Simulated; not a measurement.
The rhenium ion Re2+, configuration [Xe] 4f14 5d5 (the NIST ground configuration). Calculated with a radial shooting solver on a logarithmic mesh with Libxc functionals: Dirac Kohn-Sham, PBE, spin-unpolarised, spherical densities, finite nucleus; open shells fill j = l - 1/2 first; Fermi nuclear charge, rms radius 5.3698 fm.

Normalised radial functions P(r) = r R(r) (large component), r in bohr:

r           5p1/2    5p3/2   4f7/2
0.00091    0.0061   0.0009  0.0000
0.001059   0.0072   0.0012  0.0000
0.001243   0.0085   0.0017  0.0000
0.001447   0.0100   0.0022  0.0000
0.001685   0.0119   0.0029  0.0000
0.001961   0.0142   0.0039  0.0000
0.002283   0.0169   0.0052  0.0000
0.002658   0.0202   0.0068  0.0000
0.003095   0.0243   0.0090  0.0000
0.003632   0.0295   0.0120  0.0000
0.004228   0.0357   0.0157  0.0000
0.004922   0.0431   0.0204  0.0000
0.00573    0.0522   0.0265  0.0000
0.00667    0.0631   0.0343  0.0000
0.007765   0.0762   0.0440  0.0000
0.00904    0.0918   0.0561  0.0001
0.01061    0.1110   0.0718  0.0001
0.01235    0.1321   0.0898  0.0002
0.01438    0.1557   0.1110  0.0003
0.01674    0.1814   0.1352  0.0006
0.01949    0.2080   0.1619  0.0010
0.02268    0.2337   0.1900  0.0017
0.02641    0.2559   0.2173  0.0029
0.03099    0.2713   0.2419  0.0051
0.03608    0.2734   0.2568  0.0085
0.042      0.2578   0.2580  0.0141
0.04889    0.2194   0.2398  0.0230
0.05692    0.1543   0.1967  0.0370
0.06627    0.0620   0.1256  0.0584
0.07714   -0.0527   0.0275  0.0903
0.09053   -0.1842  -0.0965  0.1396
0.1054    -0.2980  -0.2171  0.2056
0.1227    -0.3738  -0.3163  0.2944
0.1428    -0.3841  -0.3657  0.4088
0.1663    -0.3084  -0.3398  0.5487
0.1936    -0.1447  -0.2259  0.7096
0.2254     0.0835  -0.0341  0.8815
0.2645     0.3368   0.2103  1.0571
0.3079     0.5182   0.4193  1.1988
0.3584     0.5750   0.5369  1.2954
0.4172     0.4693   0.5122  1.3310
0.4857     0.2083   0.3314  1.2999
0.5655    -0.1548   0.0258  1.2070
0.6583    -0.5382  -0.3379  1.0661
0.7725    -0.8708  -0.6950  0.8863
0.8994    -1.0559  -0.9369  0.7059
1.047     -1.0900  -1.0431  0.5332
1.219     -0.9900  -1.0112  0.3805
1.419     -0.8019  -0.8718  0.2553
1.652     -0.5818  -0.6742  0.1603
1.923     -0.3775  -0.4682  0.0935
2.257     -0.2107  -0.2825  0.0484
2.627     -0.1059  -0.1543  0.0235
3.058     -0.0460  -0.0735  0.0101
3.561     -0.0169  -0.0301  0.0038
4.145     -0.0051  -0.0103  0.0012
4.826     -0.0012  -0.0029  0.0003
5.618     -0.0002  -0.0006  0.0001
6.592     0.0000  -0.0001  0.0000
7.675     0.0000  0.0000  0.0000
8.934     0.0000  0.0000  0.0000
10.4      0.0000  0.0000  0.0000

5p1/2: eigenvalue -71.161 eV, 3 radial nodes at r = 0.0721, 0.214, 0.532 bohr, <r> = 1.14 bohr, 90 % of the charge inside 1.66 bohr. 5p3/2: eigenvalue -60.221 eV, 3 radial nodes at r = 0.0801, 0.231, 0.572 bohr, <r> = 1.24 bohr, 90 % of the charge inside 1.81 bohr. 4f7/2: eigenvalue -57.195 eV, 0 radial nodes, <r> = 0.585 bohr, 90 % of the charge inside 0.963 bohr.

The calculation behind this took 0.17 s on one thread (processor not recorded).
